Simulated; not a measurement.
The lutetium ion Lu+, configuration [Xe] 4f14 6s2 (the NIST ground configuration). All-electron calculation, scalar-relativistic Kohn-Sham, LB94 model potential, spin-unpolarised, spherical densities, finite nucleus; Fermi nuclear charge, rms radius 5.37 fm. Program: a radial shooting solver on a logarithmic mesh with Libxc functionals.

Unscreened Slater integrals over Kohn-Sham orbitals (eV). Empty in this configuration: 5d.

\begin{tabular}{lr}
integral & value \\ \hline
F0(6s,6s) & 7.8851 \\
F0(6s,4f) & 10.359 \\
G3(6s,4f) & 0.38460 \\
F0(6s,5p) & 9.7789 \\
G1(6s,5p) & 0.84138 \\
F0(6s,5s) & 9.9626 \\
G0(6s,5s) & 0.45287 \\
F0(6s,5d) & 8.9938 \\
G2(6s,5d) & 2.8194 \\
F0(4f,4f) & 35.851 \\
F2(4f,4f) & 16.823 \\
F4(4f,4f) & 10.512 \\
F6(4f,4f) & 7.5508 \\
F0(4f,5p) & 21.649 \\
F2(4f,5p) & 7.1369 \\
G2(4f,5p) & 3.5951 \\
G4(4f,5p) & 2.7813 \\
F0(4f,5s) & 24.662 \\
G3(4f,5s) & 4.3783 \\
F0(4f,5d) & 14.922 \\
F2(4f,5d) & 3.3636 \\
F4(4f,5d) & 1.5916 \\
G1(4f,5d) & 1.5593 \\
G3(4f,5d) & 1.2367 \\
G5(4f,5d) & 0.93394 \\
F0(5p,5p) & 17.867 \\
F2(5p,5p) & 9.5911 \\
F0(5p,5s) & 19.232 \\
G1(5p,5s) & 12.731 \\
F0(5p,5d) & 13.610 \\
F2(5p,5d) & 6.3177 \\
G1(5p,5d) & 7.2777 \\
G3(5p,5d) & 4.4554 \\
F0(5s,5s) & 21.063 \\
F0(5s,5d) & 14.128 \\
G2(5s,5d) & 4.3877 \\
F0(5d,5d) & 11.466 \\
F2(5d,5d) & 5.8642 \\
F4(5d,5d) & 3.8258 \\
\end{tabular}

Run time: the run behind this took 16 s of wall time on one thread (processor not recorded).
